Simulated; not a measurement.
Program: an electronic-structure code.

The input (input.yaml):

```yaml
accuracy: low
crystal:
  lattice:
    - [0.0, 5.43, 5.43]
    - [5.43, 0.0, 5.43]
    - [5.43, 5.43, 0.0]
  atoms:
    - { symbol: Si, position: [0.03031188, -0.10597121, 0.15163359] }
    - { symbol: Si, position: [0.15650032, 0.0957939, 0.17256469] }
    - { symbol: Si, position: [0.02938787, -0.05537034, 0.58093123] }
    - { symbol: Si, position: [0.10202455, 0.04430953, 0.77834272] }
    - { symbol: Si, position: [0.02907009, 0.45217881, 0.00061405] }
    - { symbol: Si, position: [0.19094315, 0.63924261, -0.02004519] }
    - { symbol: Si, position: [0.09263387, 0.46501387, 0.45578961] }
    - { symbol: Si, position: [0.19904617, 0.58406219, 0.57080751] }
    - { symbol: Si, position: [0.51489052, -0.01176279, 0.01932499] }
    - { symbol: Si, position: [0.70851276, 0.06263935, 0.08673277] }
    - { symbol: Si, position: [0.55129894, -0.01778359, 0.4526999] }
    - { symbol: Si, position: [0.67149229, 0.03434919, 0.62297729] }
    - { symbol: Si, position: [0.56169754, 0.45468338, -0.03251708] }
    - { symbol: Si, position: [0.65173611, 0.59678398, 0.09558504] }
    - { symbol: Si, position: [0.5635883, 0.41039245, 0.44961751] }
    - { symbol: Si, position: [0.71981473, 0.53295686, 0.58287345] }
    - { symbol: C, position: [0.27980343, 0.19138468, 0.58096631], spin: 1.0 }
magnetization:
  spin_polarized: true
basis:
  ecutwfc: 420.0
kpoints:
  mp_grid: { grid: [2, 2, 2] }
hamiltonian:
  xc: pbe
  dispersion: d3bj
  pseudopotentials: { kind: paw, paw: { folder: soft_1 } }
scf:
  occupations: { method: fermi_dirac, width: 0.05 }
  lower_state_search: "off"
  max_iter: 94
md:
  timestep: 1
  n_steps: 25
  ensemble: nvt_langevin
  temperature: 2100.0
  initial_velocities: maxwell_boltzmann
  seed: 252601
  friction: 0.01
  dt: 0.5
```

Command:

```bash
$ dft run input.yaml --threads 1 --pin off --max-ram 3072MiB --backend cpu --events-out ev --progress --plain --runs-dir out
```

Q: What happens when this is run?

A: The input was rejected before any iteration.

```
Error: YAML parse error: error: line 47 column 3: unknown field `dt`, expected one of timestep, n_steps, ensemble, temperature, temperature_schedule, friction, pressure, stress_2d, fix_cell, beads, quantum_up_to, nose_hoover, initial_velocities, initial_site_velocities, seed, constraints, density_extrapolation, masses
  --> <input>:47:3
   |
45 |   seed: 252601
46 |   friction: 0.01
47 |   dt: 0.5
   |   ^ unknown field `dt`, expected one of timestep, n_steps, ensemble, temperature, temperature_schedule, friction, pressure, stress_2d, fix_cell, beads, quantum_up_to, nose_hoover, initial_velocities, initial_site_velocities, seed, constraints, density_extrapolation, masses
48 | checkpoint: { write: ck, compress: false, write_wavefunctions: fals…
```

Run time: the PBE-D3(BJ) dynamics run behind this (17 atoms in its input) lasted 0.02 s of wall time on one thread of Arm Neoverse V1. The host was shared with other jobs. The program was a development build.
